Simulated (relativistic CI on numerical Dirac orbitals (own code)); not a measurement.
Am⁶⁶⁺: computed level list

Calculated at this level of theory: Dirac-Coulomb-Breit CI, KLI orbitals optimised for each configuration, model QED (radiative potential, 1s self-energy scaled to tabulated hydrogen-like ionisation energies), unscaled Slater integrals (own radial code, finite nucleus).

Configurations in the expansion (outside the closed core [Ar]): 3d10.4s, 3d10.4p, 3d10.4d, 3d10.4f, 3d10.5s, 3d10.5p, 3d10.5d, 3d10.5f, 3d10.5g, 3d9.4p2, 3d9.4s2, 3d8.4s.4p2, 3d10.6s, 3d9.4p.4d, 3d10.6p, 3d10.6d, 3d10.6f, 3d9.4p.4f, 3d9.4s.4p, 3d8.4s.4d2, 3d9.4d2, 3d10.7s, 3d8.4s.4f2, 3d9.4d.4f, 3d9.4s.4d, 3d9.4f2, 3d10.8s, 3d9.4s.4f, 3d8.4s2.4p, 3d9.4s.5s, 3d8.4s2.4d, 3d9.4s.5p, 3d8.4s2.4f, 3d8.4s.4p.4d, 3d9.4s.5d, 3d9.4s.5f. Levels of other configurations are missing.

| No. | Configuration | Term | J | E (Ry) | % | Next component (%) | Landé g |
| --- | --- | --- | --- | --- | --- | --- | --- |
| 41 | 3d9.4s.4p | 2F° | 7/2 | 251.293 | 73 | 14 4F° | 1.176 |
| 42 | 3d9.4s.4p | 2P° | 3/2 | 251.404 | 68 | 19 2D° | 1.201 |
| 43 | 3d9.4s.4p | 2D° | 5/2 | 251.610 | 66 | 19 2F° | 1.151 |
| 44 | 3d9.4p2(3P) | 4D | 7/2 | 261.445 | 50 | 35 4F | 1.300 |
| 45 | 3d9.4p2(1D) | 2G | 9/2 | 261.603 | 63 | 32 4F | 1.166 |
| 46 | 3d9.4p2(3P) | 2P | 3/2 | 261.712 | 45 | 20 4P | 1.274 |
| 47 | 3d9.4p2(3P) | 2F | 5/2 | 261.782 | 41 | 32 2D | 1.083 |
| 48 | 3d9.4p2(1D) | 2P | 1/2 | 261.875 | 48 | 39 2S | 1.254 |
| 49 | 3d9.4p2(3P) | 2D | 3/2 | 261.901 | 55 | 27 2P | 0.966 |
| 50 | 3d9.4p2(3P) | 4P | 5/2 | 262.007 | 45 | 32 2D | 1.304 |
| 51 | 3d9.4p2(1D) | 2F | 7/2 | 262.113 | 68 | 18 4F | 1.141 |
| 52 | 3d10.7s | 2S | 1/2 | 264.221 | 100 |  | 1.998 |
| 53 | 3d9.4s.4p | 4P° | 1/2 | 265.285 | 82 | 13 4D° | 2.227 |
| 54 | 3d9.4s.4p | 4D° | 3/2 | 265.656 | 42 | 39 4P° | 1.344 |
| 55 | 3d9.4s.4p | 2F° | 7/2 | 265.671 | 54 | 39 4F° | 1.184 |
| 56 | 3d9.4s.4p | 4D° | 5/2 | 265.866 | 40 | 24 4F° | 1.208 |
| 57 | 3d9.4s.4d | 4P | 3/2 | 265.928 | 45 | 33 4S | 1.677 |
| 58 | 3d9.4s.4d | 2G | 7/2 | 266.318 | 49 | 34 4G | 0.965 |
| 59 | 3d9.4s.4d | 4D | 5/2 | 266.481 | 40 | 24 4F | 1.242 |
| 60 | 3d9.4s.4d | 2P | 1/2 | 266.699 | 33 | 28 2S | 1.316 |
| 61 | 3d9.4s.4d | 4G | 9/2 | 266.701 | 44 | 42 2G | 1.148 |
| 62 | 3d9.4s.4d | 2D | 3/2 | 267.011 | 39 | 22 2P | 1.008 |
| 63 | 3d9.4s.4d | 4F | 7/2 | 267.101 | 32 | 27 2F | 1.174 |
| 64 | 3d9.4s.4d | 2F | 5/2 | 267.170 | 44 | 20 2D | 1.034 |
| 65 | 3d9.4s.4p | 2P° | 1/2 | 267.316 | 73 | 26 4D° | 0.479 |
| 66 | 3d9.4s.4p | 2F° | 5/2 | 267.452 | 68 | 16 2D° | 0.939 |
| 67 | 3d9.4s.4p | 2D° | 3/2 | 267.661 | 64 | 14 2P° | 0.862 |
| 68 | 3d9.4s.4d | 4G | 11/2 | 271.720 | 100 |  | 1.259 |
| 69 | 3d9.4s.4d | 2P | 3/2 | 271.916 | 53 | 22 4S | 1.378 |
| 70 | 3d9.4s.4d | 2P | 1/2 | 272.193 | 53 | 30 2S | 0.972 |
| 71 | 3d9.4s.4d | 4D | 7/2 | 272.296 | 56 | 38 2F | 1.281 |
| 72 | 3d9.4s.4d | 4F | 9/2 | 272.361 | 68 | 28 2G | 1.251 |
| 73 | 3d9.4s.4d | 2D | 5/2 | 272.440 | 46 | 33 4P | 1.275 |
| 74 | 3d9.4s.4d | 2G | 9/2 | 272.841 | 70 | 17 4G | 1.134 |
| 75 | 3d9.4s.4d | 2P | 3/2 | 273.143 | 44 | 41 2D | 1.066 |
| 76 | 3d9.4s.4d | 2D | 5/2 | 273.182 | 56 | 26 2F | 1.128 |
| 77 | 3d9.4s.4d | 2F | 7/2 | 273.356 | 65 | 16 2G | 1.109 |
| 78 | 3d9.4s.4d | 4P | 1/2 | 275.318 | 45 | 27 2S | 1.931 |
| 79 | 3d9.4p.4d | 4P° | 1/2 | 276.504 | 58 | 19 4D° | 1.826 |
| 80 | 3d9.4p.4d | 4D° | 3/2 | 276.793 | 36 | 20 4P° | 1.149 |
| 81 | 3d9.4p.4d | 2H° | 9/2 | 276.892 | 40 | 27 4H° | 0.987 |
| 82 | 3d9.4p.4d | 4F° | 5/2 | 277.144 | 32 | 19 2D° | 1.044 |
| 83 | 3d9.4p.4d | 4G° | 7/2 | 277.212 | 28 | 25 2G° | 1.010 |
| 84 | 3d9.4p2(3P) | 4D | 1/2 | 277.351 | 77 | 17 2P | 0.211 |
| 85 | 3d9.4p2(3P) | 4F | 3/2 | 277.726 | 36 | 27 4D | 0.848 |

Energies count from the lowest computed level; ° marks odd parity. Percentages are summed over parent terms; the parents shown are those of the largest component, closed shells are left out there.

The mean weight of the leading LS term, summed over parents, in these 45 levels is 54 %, and that of the leading jj configuration (from the same eigenvectors) 98 %, so the LS labels are nominal.

At this charge energies of transitions that change n are usually good to better than 1 %, and those within a shell (Δn = 0) to a few per cent.

LS names give the leading component of a level, which can be under half, so a name can repeat, a term be missing and a line seem to break the LS rules.

Timing: the run behind this took 5 s on one thread (processor not recorded).
